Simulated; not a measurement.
Polarisabilities and homonuclear dispersion coefficients (atomic units). Level of theory: scalar-relativistic Kohn-Sham, exchange-only LDA, spin-unpolarised, spherical densities, finite nucleus; Fermi nuclear charge, rms radius of each element as measured or else 0.836 A^(1/3) + 0.57 fm (a radial shooting solver on a logarithmic mesh with Libxc functionals). Response by self-consistent Sternheimer equations with the Hartree and adiabatic exchange-only LDA kernel, the relativistic mass of each level held fixed and spin-orbit coupling left out. For heavy and open-shell atoms this level of theory can miss by tens of per cent. "Uncoupled" leaves out the induced potential. Quadrupole and octupole values are given only where no p, d or f shell is open.

species  configuration  alpha1 (bohr^3)  alpha1, uncoupled  alpha2 (bohr^5)  alpha3 (bohr^7)     C6      C8  recommended alpha1
Ra            [Rn] 7s2            244.3              445.9             8446           286600   4805  795500           246 +/- 4
Ra+           [Rn] 7s1            98.80              145.5             2530            39700   1115  111900                   -
Ra2+              [Rn]            14.11              24.21            71.21            704.1  127.3    3345                   -
Ra3+          [Hg] 6p5            10.70              18.05                -                -  83.69       -                   -
Ra4+          [Hg] 6p4            8.284              13.86                -                -  56.41       -                   -
Ra5+          [Hg] 6p3            6.490              10.87                -                -  38.54       -                   -
Ra6+          [Hg] 6p2            5.109              8.638                -                -  26.46       -                   -

Recommended values: Schwerdtfeger and Nagle, table of static dipole polarisabilities (2023 update), measured or computed.

Beside tabulated values, note that spin-unpolarised runs miss the spin-polarisation part of the exchange energy of open shells.

Cost: 7 timed runs behind this took 1.9 to 2.6 s of wall time each (median 2.1 s), on one thread (processor not recorded).
